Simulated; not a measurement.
Species: Pu III. Configuration: [Rn] 5f5 7p1 (not the ground configuration).

Calculated with a radial shooting solver on a logarithmic mesh with Libxc functionals: scalar-relativistic Kohn-Sham, LDA (Slater exchange, Perdew-Wang correlation), spin-polarised, spherical densities, finite nucleus; open shells are filled with parallel spins first (spin-orbit coupling, left out, can overturn this in heavy ions); Fermi nuclear charge, rms radius 5.8948 fm.

Energy parts (Ry):
| part | energy |
|---|---|
| total | -59067.6323 |
| kinetic | 69976.3461 |
| electron-nucleus | -149898.0507 |
| Hartree | 21805.3247 |
| exchange-correlation | -951.2524 |

Orbitals (lengths in bohr, moments of r in powers of bohr):
| orbital | occ. | eigenvalue (Ry) | <r> |
|---|---|---|---|
| 1s up | 1 | -8974.593 | 0.01323 |
| 1s down | 1 | -8974.592 | 0.01323 |
| 2s up | 1 | -1693.371 | 0.05553 |
| 2s down | 1 | -1693.369 | 0.05553 |
| 2p up | 3 | -1398.079 | 0.05201 |
| 2p down | 3 | -1398.077 | 0.05201 |
| 3s up | 1 | -431.6076 | 0.1433 |
| 3s down | 1 | -431.5700 | 0.1433 |
| 3p up | 3 | -350.0263 | 0.1480 |
| 3p down | 3 | -349.9874 | 0.1479 |
| 3d up | 5 | -281.1923 | 0.1347 |
| 3d down | 5 | -281.1608 | 0.1347 |
| 4s up | 1 | -112.3416 | 0.3096 |
| 4s down | 1 | -112.3132 | 0.3096 |
| 4p up | 3 | -85.69250 | 0.3343 |
| 4p down | 3 | -85.66617 | 0.3343 |
| 4d up | 5 | -59.58201 | 0.3464 |
| 4d down | 5 | -59.55318 | 0.3463 |
| 4f up | 7 | -32.18784 | 0.3405 |
| 4f down | 7 | -32.14756 | 0.3404 |
| 5s up | 1 | -26.34064 | 0.6395 |
| 5s down | 1 | -26.21207 | 0.6384 |
| 5p up | 3 | -17.98671 | 0.7210 |
| 5p down | 3 | -17.82413 | 0.7194 |
| 5d up | 5 | -9.39243 | 0.8426 |
| 5d down | 5 | -9.19726 | 0.8405 |
| 5f up | 5 | -1.67697 | 1.292 |
| 5f down | 0 | -1.47947 | 1.320 |
| 6s up | 1 | -5.12724 | 1.396 |
| 6s down | 1 | -4.93243 | 1.405 |
| 6p up | 3 | -3.08799 | 1.712 |
| 6p down | 3 | -2.93549 | 1.732 |
| 7p up | 1 | -0.90003 | 4.180 |
| 7p down | 0 | -0.82385 | 4.292 |

The highest occupied level is 7p up at -12.246 eV. The configuration is held as typed, so some empty levels lie below it. The electron density at the nucleus is 7.99e+06 e/bohr^3 (large components only). The density falls to 0.001 e/bohr^3 at r = 4.70 bohr. Spin moment in Bohr magnetons: 6.

Run on one thread of a shared host, so times are rough (Arm Neoverse V2): 0.33 s of CPU time, 0.33 s wall, 16 iterations on 2338 mesh points.
